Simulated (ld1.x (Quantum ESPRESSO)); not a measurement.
# What one change does to a pseudopotential (radium (Ra), TM)

radium (Ra), norm-conserving Troullier–Martins (Kleinman–Bylander form), made with ld1.x (Quantum ESPRESSO) 7.5 (LDA (PZ), scalar-relativistic). Core [Xe] 4f14 5d10 6s2, reference 6p6 6d0 7s2 7p0. Waves: 6p (bound): rc 2.50 bohr; 6d (bound, empty): rc 4.20 bohr; 7s (bound): rc 4.20 bohr. Local part: the s channel. Core correction: none.

All-electron outer shells of the reference configuration (LDA (PZ), scalar-relativistic, ld1.x):

```json
{"shell": "5d", "level (eV)": "-69.25", "outermost node (bohr)": "0.46", "outermost maximum (bohr)": "0.88"}
{"shell": "6s", "level (eV)": "-35.18", "outermost node (bohr)": "0.86", "outermost maximum (bohr)": "1.51"}
{"shell": "6p", "level (eV)": "-16.70", "outermost node (bohr)": "0.98", "outermost maximum (bohr)": "1.84"}
{"shell": "7s", "level (eV)": "-3.42", "outermost node (bohr)": "1.99", "outermost maximum (bohr)": "4.00"}
{"shell": "6d", "level (eV)": "-1.44", "outermost node (bohr)": "1.22", "outermost maximum (bohr)": "3.03"}
{"shell": "7p", "level (eV)": "-1.06", "outermost node (bohr)": "2.56", "outermost maximum (bohr)": "5.74"}
```

Change: core correction a·sin(br)/r model core inside 1.80 bohr.

Cutoffs: the cutoffs (Ry, on a coarse ladder) from which the occupation-weighted sum of valence levels, in a spherical-Bessel basis at the reference potential, stays within 10 and 1 mRy of its value at 400 Ry; they do not see the model core or the augmentation charge, which bear on the density cutoff. Errors are all-electron minus pseudo energies relative to the spin-unpolarised reference configuration.

Question: How do hardness, ghosts and transferability respond?

Answer: The potential gets neither clearly harder nor softer (18 Ry and 35 Ry → 18 Ry and 35 Ry); of the 9 tests that both files solve, the error grows in 2 and shrinks in 4 by more than 15 % and 0.3 meV (median size 7.3 → 5.6 meV); neither file shows a bound ghost. A model core, the more so a compact one, raises the density cutoff, which this test does not measure.

| quantity | base | changed |
| --- | --- | --- |
| cutoff, loose | 18 Ry | 18 Ry |
| cutoff, tight | 35 Ry | 35 Ry |
| bound ghosts | none | none |
| error for 6p6 6d0 7s1 7p0, meV [ΔE 5.65 eV] | +2.7 | +1.3 |
| error for 6p6 6d0 7s0 7p0, meV [ΔE 16.00 eV] | +7.3 | -5.6 |
| error for 6p6 6d0 7s1.5 7p0, meV [ΔE 2.26 eV] | +0.3 | +0.1 |
| error for 6p5 6d0 7s2 7p0, meV [ΔE 20.96 eV] | -78 | -117 |
| error for 6p6 6d1 7s0 7p0, meV [ΔE 7.32 eV] | -18 | -21 |
| error for 6p6 6d0 7s1 7p1, meV [ΔE 2.44 eV] | -210 | -212 |
| error for 6p6 6d1 7s1 7p0, meV [ΔE 2.01 eV] | -8.8 | -9.7 |
| error for 6p6 6d0 7s1 7p0 (spin-polarised), meV [ΔE 5.51 eV] | +4.9 | +1.6 |
| error for 6p6 6d0 7s1.5 7p0 (spin-polarised), meV [ΔE 2.23 eV] | +0.9 | +0.3 |
| s: phases at 4.56 bohr within 0.05 rad from the reference energy up to (Ry; the scan ends near 5) | 0.9 | 0.9 |
| p: phases at 4.56 bohr within 0.05 rad from the reference energy up to (Ry; the scan ends near 5) | -0.3 | -0.3 |
| d: phases at 4.56 bohr within 0.05 rad from the reference energy up to (Ry; the scan ends near 5) | 0.8 | 0.8 |

Run times: of two timed runs behind this, the shorter needed 2.4 s of wall time and the longer 3.4 s, on one thread (processor not recorded).
